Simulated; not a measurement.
Reactions of ClF2HNV, SMILES `[NH]=[V]([F])([F])[Cl]`.

Calculated with an electronic-structure code (gas phase, PBE0-D4/def2-TZVP geometries, no zero-point term in ΔE). CBS: MP2 limit from def2 TZ/QZ plus the TZ coupled-cluster correction, frozen cores. This one scheme is used for every species. Functionals use def2-TZVPP. For Ga, Sc, V outer-core shells are correlated without core-valence functions, which leaves a few kJ/mol of doubt a bond. Scalar relativity is left out up to krypton. One conformer a species, not always the lowest.

```json
{"reaction": "`[NH]=[V]([F])([F])[Cl]` + `[CH3][Ga]([OH])[OH]` → `[CH3][V](=[NH])([F])[Cl]` + `[OH][Ga]([OH])[F]`", "r2SCAN-D4 (kJ/mol)": "70", "B2PLYP (kJ/mol)": "64", "ωB97X-V (kJ/mol)": "59", "PBE-D4 (kJ/mol)": "77", "CCSD(T)/CBS(def2) (kJ/mol)": "52"}
{"reaction": "`[NH]=[V]([F])([F])[Cl]` + H–F → `[NH]=[V]([F])([F])[F]` + HCl", "r2SCAN-D4 (kJ/mol)": "-9", "B2PLYP (kJ/mol)": "1", "ωB97X-V (kJ/mol)": "-14", "PBE-D4 (kJ/mol)": "-7", "CCSD(T)/CBS(def2) (kJ/mol)": "3"}
{"reaction": "`[NH]=[V]([F])([F])[Cl]` + `CC(N)[SiH2]N` → `[NH]=[V]([NH2])([F])[F]` + `CC(Cl)[SiH2]N`", "r2SCAN-D4 (kJ/mol)": "25", "B2PLYP (kJ/mol)": "28", "ωB97X-V (kJ/mol)": "22", "PBE-D4 (kJ/mol)": "24", "CCSD(T)/CBS(def2) (kJ/mol)": "17"}
{"reaction": "`[NH]=[V]([F])([F])[Cl]` + CH₄ → `[CH3][V](=[NH])([F])[Cl]` + H–F", "r2SCAN-D4 (kJ/mol)": "162", "B2PLYP (kJ/mol)": "158", "ωB97X-V (kJ/mol)": "150", "PBE-D4 (kJ/mol)": "157", "CCSD(T)/CBS(def2) (kJ/mol)": "128"}
{"reaction": "`[NH]=[V]([F])([F])[Cl]` + `[F][Sc]([F])[Cl]` → `[NH]=[V]([F])([F])[F]` + `[F][Sc]([Cl])[Cl]`", "r2SCAN-D4 (kJ/mol)": "6", "B2PLYP (kJ/mol)": "16", "ωB97X-V (kJ/mol)": "5", "PBE-D4 (kJ/mol)": "10", "CCSD(T)/CBS(def2) (kJ/mol)": "9"}
{"reaction": "`[NH]=[V]([F])([F])[Cl]` + CH₄ → `[CH3][V](=[NH])([F])[F]` + HCl", "r2SCAN-D4 (kJ/mol)": "152", "B2PLYP (kJ/mol)": "159", "ωB97X-V (kJ/mol)": "136", "PBE-D4 (kJ/mol)": "148", "CCSD(T)/CBS(def2) (kJ/mol)": "132"}
{"reaction": "`[NH]=[V]([F])([F])[Cl]` + HCl → `[NH]=[V]([F])([Cl])[Cl]` + H–F", "r2SCAN-D4 (kJ/mol)": "8", "B2PLYP (kJ/mol)": "-4", "ωB97X-V (kJ/mol)": "13", "PBE-D4 (kJ/mol)": "6", "CCSD(T)/CBS(def2) (kJ/mol)": "-6"}
{"reaction": "`[NH]=[V]([F])([F])[Cl]` + NH₃ → `[NH]=[V]([NH2])([F])[F]` + HCl", "r2SCAN-D4 (kJ/mol)": "53", "B2PLYP (kJ/mol)": "54", "ωB97X-V (kJ/mol)": "46", "PBE-D4 (kJ/mol)": "50", "CCSD(T)/CBS(def2) (kJ/mol)": "44"}
```

Largest T1 diagnostic: 0.031, for `[NH]=[V]([F])([Cl])[Cl]`, so its coupled-cluster energy is less sure.

Wall times of runs on species here (2 to 15 atoms): PBE-D4/def2-TZVPP single point (16 runs), 0.2 to 16 s each; PBE0-D4/def2-TZVPP single point (16 runs), 0.15 to 5.5 s each; r2SCAN-D4/def2-TZVPP single point (16 runs), 0.5 to 11 s each; PBE0-D4/def2-TZVP relaxation (16 runs), 0.65 s to 2.6 min each; PBE0-D4/def2-TZVP vibrational analysis (14 runs), 1.2 s to 2.7 min each; CCSD(T)/def2-TZVPP single point (16 runs), 0.25 s to 12 min each. They ran on 2 to 4 threads of various AMD EPYC, Arm Neoverse and Intel Xeon processors (where recorded). Some hosts were shared with other jobs. The program was a development build.
